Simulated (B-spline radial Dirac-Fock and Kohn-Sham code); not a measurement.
## Core and valence levels of Np³⁷⁺

System: neptunium as Np³⁷⁺, [Kr] 4d10 4f10; nuclear rms radius 5.7436 fm (A = 237).

Level of theory: Dirac-Fock energy differences between relaxed states, corrected for Breit and QED terms; a B-spline atomic structure program. Correlation energy is missing from these numbers. Energies are counted from the vacuum level.

All terms are in eV, carry their sign (relaxation lowers the binding energy) and add up to the binding energy; ⟨r⟩ is the mean radius of the orbital in the initial state.

```
subshell  −ε (Koopmans)  relaxation    Gaunt  retardation  self-energy  vacuum polarisation  binding energy  ⟨r⟩ (bohr)
       K       120876.3      -83.82  -551.17        53.20      -356.76                90.54        120028.3       0.013
      L1        23928.5      -42.51   -68.05         5.34       -58.83                14.41         23778.8       0.056
      L2        23105.5      -48.20  -114.41        10.91        -5.52                 1.77         22950.1       0.045
      L3        19059.0      -42.14   -72.45        17.30        -5.49                -0.41         18955.8       0.055
      M1         7103.6      -17.49   -14.22         1.16       -13.97                 3.41          7062.5       0.144
      M2         6731.3      -18.91   -23.49         1.88        -1.72                 0.47          6689.6       0.136
      M3         5781.0      -16.05   -14.61         3.63        -1.53                -0.12          5752.3       0.154
      M4         5198.6      -19.24   -10.90         1.11         0.79                -0.13          5170.2       0.133
      M5         5008.1      -18.27    -7.87         1.20         0.31                -0.12          4983.3       0.138
      N1         2746.3       -3.62    -4.01         0.38        -3.97                 0.97          2736.1       0.308
      N2         2576.3       -3.81    -6.38         0.54        -0.48                 0.14          2566.3       0.305
      N3         2308.4       -2.91    -3.85         1.03        -0.43                -0.03          2302.2       0.336
      N4         2037.2       -3.23    -2.57         0.28         0.20                -0.04          2031.9       0.329
      N5         1986.2       -2.94    -1.78         0.32         0.07                -0.03          1981.8       0.338
    N6,7         1637.7       -3.58    -0.48         0.05         0.15                -0.02          1633.9       0.320
```

For the deepest level, K (1s), the Breit terms make up -0.415 % of the binding energy, QED -0.222 % and orbital relaxation -0.070 %.

Spin-orbit splittings: 2p 3994.3 eV, 3p 937.3 eV, 3d 186.9 eV, 4p 264.1 eV, 4d 50.08 eV.

Going to the tabulated ground configuration of the next ion removes an electron from N6,7 (4f), computed at 1633.9 eV. NIST lists 1590 ± 80 eV as the ionisation energy of this species (theoretical), -43.86 eV from the computed value, within the stated uncertainty.
